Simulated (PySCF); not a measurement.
BH4O3, SMILES OB(O)[OH2+], charge +1. Atoms are numbered in the order given.

```xyz
8

O      0.9433    -0.9735    -0.1976
B      0.1614     0.0726    -0.0183
O      0.4181     1.3608    -0.0013
O     -1.2430    -0.4275     0.1908
H      1.8904    -0.8145    -0.3080
H     -0.1950     2.0700     0.2136
H     -1.3883    -1.3911     0.1239
H     -2.0608     0.0941     0.1273
```
Charge +1, spin multiplicity 1.

Coordinates come from a PBE0-D3(BJ)/def2-SVP optimisation. The isomer is the one that the SMILES or the coordinates give; other isomers of the formula were not compared. Other conformers were not sampled.

All values below come from ωB97X/def2-TZVPD run with PySCF.

ESP charges are fitted to the potential on shells at 1.4 to 2.0 van der Waals radii. Atomic charges (e):

```json
[
 {"atom": "O1", "ESP fit": "-0.61", "IAO": "-0.54", "meta-Löwdin": "-0.49"},
 {"atom": "B2", "ESP fit": "0.81", "IAO": "0.73", "meta-Löwdin": "0.66"},
 {"atom": "O3", "ESP fit": "-0.61", "IAO": "-0.52", "meta-Löwdin": "-0.47"},
 {"atom": "O4", "ESP fit": "-0.65", "IAO": "-0.43", "meta-Löwdin": "[?]"},
 {"atom": "H5", "ESP fit": "0.50", "IAO": "0.43", "meta-Löwdin": "[?]"},
 {"atom": "H6", "ESP fit": "0.49", "IAO": "0.42", "meta-Löwdin": "[?]"},
 {"atom": "H7", "ESP fit": "0.55", "IAO": "0.46", "meta-Löwdin": "[?]"},
 {"atom": "H8", "ESP fit": "0.52", "IAO": "0.45", "meta-Löwdin": "[?]"}
]
```

What belongs in the gaps? (Estimate from the structure and the level; the computed values follow.)


- O4, meta-Löwdin: -0.37
- H5, meta-Löwdin: 0.41
- H6, meta-Löwdin: 0.40
- H7, meta-Löwdin: 0.44
- H8, meta-Löwdin: 0.43
